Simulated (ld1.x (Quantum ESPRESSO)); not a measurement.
## silicon (Si): TM pseudisation with revPBE, scalar-relativistic reference atom.

| Property | Result |
| --- | --- |
| Element | silicon (Si) |
| Generator | ld1.x (Quantum ESPRESSO) 7.5 |
| Type | norm-conserving Troullier–Martins (Kleinman–Bylander form) |
| Functional | revPBE |
| Relativity | scalar-relativistic |
| Frozen core | [He] |
| Valence charge | 12 |
| Reference configuration | 2s2 2p6 3s2 3p2 |
| Partial waves | 2p (bound): rc 0.70 bohr; 2s (bound): rc 0.50 bohr |
| Local potential | the s channel |
| Core correction | Bessel-smoothed model core, default radius (core density twice the valence density) |

Occupied shells without a wave of their own: 3p, 3s. They enter only through the test configuration that unscreens the potential, and ld1.x also counts them in the model core charge.

All-electron outer shells of the reference configuration (revPBE, scalar-relativistic, ld1.x):

```
shell  level (eV)  outermost node (bohr)  outermost maximum (bohr)
   1s    -1786.33                      –                      0.07
   2s     -139.61                   0.15                      0.45
   2p      -95.53                      –                      0.39
   3s      -10.78                   0.72                      1.80
   3p       -4.06                   0.72                      2.17
```

Question: Does the generator finish with these settings?

Answer: Yes, a potential is produced.

Question: What does a ghost test show?

Answer: No extra level below or beside the all-electron valence levels (p, s, d, f tested).

Question: Tests: 2s2 2p6 3s2 3p1; 2s2 2p6 3s2 3p0; 2s2 2p6 3s1 3p0; 2s2 2p6 3s2 3p2.3; 2s2 2p5 3s2 3p2; 2s2 2p6 3s0 3p0; 2s2 2p6 3s1 3p3. Which has the largest error in its energy relative to the reference configuration, and how large is it?

Answer: 2s2 2p6 3s0 3p0, with -3334 meV (all-electron minus pseudo) on +102.58 eV.

ld1.x takes every shell without a wave as core, so the model core holds the 3p, 3s electrons as well and exchange and correlation see them twice. This cancels in the reference configuration, but the file is broken for other ones, and its errors say nothing about a proper core correction.

Cost: the run behind this took 1.1 s on one thread (processor not recorded).
